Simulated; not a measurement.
PBE against PBE0 for [H8N3Si3]+. Each level is taken at its own relaxed geometries (where no basis is named, def2-TZVP; DFT functionals carry a dispersion term only where D3 is named).

The structure compared is the lowest at PBE0 among those that both levels reach and that pass the checks made (modes over 15 cm⁻¹, clear bonding, no singlet with degenerate open orbitals and, where defined, T1 under 0.022 for singlets or 0.03 for open shells and <S²> within 0.1 of the pure value). Its geometry at PBE:

```xyz
14

N      0.6883    -1.5765     0.0489
Si     1.7488    -0.3310    -0.2487
N      1.1865     1.2324    -0.1877
Si    -0.5450     1.6896     0.0821
N     -1.4215     0.2318    -0.2412
Si    -1.0867    -1.3648     0.3391
H      1.0752    -2.5226     0.0975
H      3.1741    -0.6068    -0.5211
H      1.8744     1.9841    -0.2823
H     -0.9022     2.7459    -0.8969
H     -0.6319     2.1303     1.4980
H     -2.0704     0.2808    -1.0268
H     -1.8110    -2.3794    -0.4657
H     -1.2784    -1.5136     1.8046
```
Charge +1, spin multiplicity 1.

```
quantity                                                PBE  r2SCAN  B3LYP (VWN5)  PBE0
----------------------------------------------------  -----  ------  ------------  ----
triplet above singlet (kcal/mol)                       61.7    62.4          67.4     …
mean N–H bond of the singlet (Å)                      1.022   1.015         1.015     …
shortest N–Si bond of the singlet (Å)                 1.663   1.650         1.651     …
longest N–Si bond of the singlet (Å)                  1.811   1.795         1.802     …
mean Si–H bond of the singlet (Å)                     1.483   1.473         1.470     …
highest mode of the singlet (cm⁻¹)                     3490    3565          3552     …
harmonic zero-point energy of the singlet (kcal/mol)  57.24   58.98         59.20     …
```

### Question
Estimate the withheld PBE0 values from the levels shown.

### Answer

- triplet above singlet (kcal/mol), PBE0: 67.3
- mean N–H bond of the singlet (Å), PBE0: 1.014
- shortest N–Si bond of the singlet (Å), PBE0: 1.647
- longest N–Si bond of the singlet (Å), PBE0: 1.794
- mean Si–H bond of the singlet (Å), PBE0: 1.474
- highest mode of the singlet (cm⁻¹), PBE0: 3598
- harmonic zero-point energy of the singlet (kcal/mol), PBE0: 59.27

PBE − PBE0: triplet above singlet (kcal/mol) -5.6; mean N–H bond of the singlet (Å) +0.009; shortest N–Si bond of the singlet (Å) +0.016; longest N–Si bond of the singlet (Å) +0.017; mean Si–H bond of the singlet (Å) +0.009; highest mode of the singlet (cm⁻¹) -108; harmonic zero-point energy of the singlet (kcal/mol) -2.03.

Energy differences are electronic, without zero-point terms. Open shells are unrestricted. Singlets are unrestricted at PBE, r2SCAN, B3LYP (VWN5), PBE0. Only some starts were tried; other isomers or loose complexes may lie lower. Modes are matched by rank, not by symmetry. The multiplicity alone is fixed; the levels may sit in different spatial states. 

PBE0 is itself an approximate functional, so these are differences between two approximations. Differences are taken before rounding.
Like structures have the same bonds, angles within 12° and torsions within 30°; open shells and d-metal species must also agree within 0.045 Å and 12 % in the top mode, and such a diatomic may not be both longer by over 0.015 Å and stiffer by over 3 % at one level, to screen out the grossest mismatches of electronic state.
Bonds are judged by distance (1.2 times the sum of covalent radii, 1.32 for bridging hydrogen, 1.5 where pieces are held stiffly; atoms across a flat four-ring of two O, N, S or halogen bridges, and doubly bridged s-block atoms, are not joined).
